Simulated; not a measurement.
Polarisability of neutral curium, [Rn] 5f7 6d1 7s2, at imaginary frequency. Calculated with a radial shooting solver on a logarithmic mesh with Libxc functionals: non-relativistic Kohn-Sham, LDA (Slater exchange, VWN5 correlation), spin-polarised, spherical densities, point nucleus; open shells are filled with parallel spins first (spin-orbit coupling, left out, can overturn this in heavy ions); relativity is left out, which matters for an element this heavy. Response by self-consistent Sternheimer equations with the Hartree and adiabatic LDA kernel.

| w (hartree) | alpha1(iw) (bohr^3) |
|---|---|
| 0.00266 | 201.7 |
| 0.0143 | 198.2 |
| 0.0360 | 180.9 |
| 0.0697 | 142.7 |
| 0.118 | 95.74 |
| 0.186 | 58.38 |
| 0.280 | 35.07 |
| 0.413 | 21.63 |
| 0.605 | 13.72 |
| 0.892 | 8.693 |
| 1.35 | 5.273 |
| 2.12 | 2.931 |
| 3.59 | 1.415 |
| 6.94 | 0.5265 |
| 17.5 | 0.1174 |

Static values: alpha1 = 201.8 bohr^3 (29.91 angstrom^3; uncoupled 412.8). C6 = 3582, triple-dipole C9 = 513100 atomic units. One-pole (London) frequency 4 C6 / (3 alpha1^2) = 0.117 hartree, against 0.126 for minus the highest occupied eigenvalue. The dipole shielding factor is 0.999, as the force sum rule N/Z = 1.000 demands. Recommended static value: 144 bohr^3 (Schwerdtfeger and Nagle, 2023 table).

The run behind this took 2.7 s of wall time on one thread (processor not recorded).
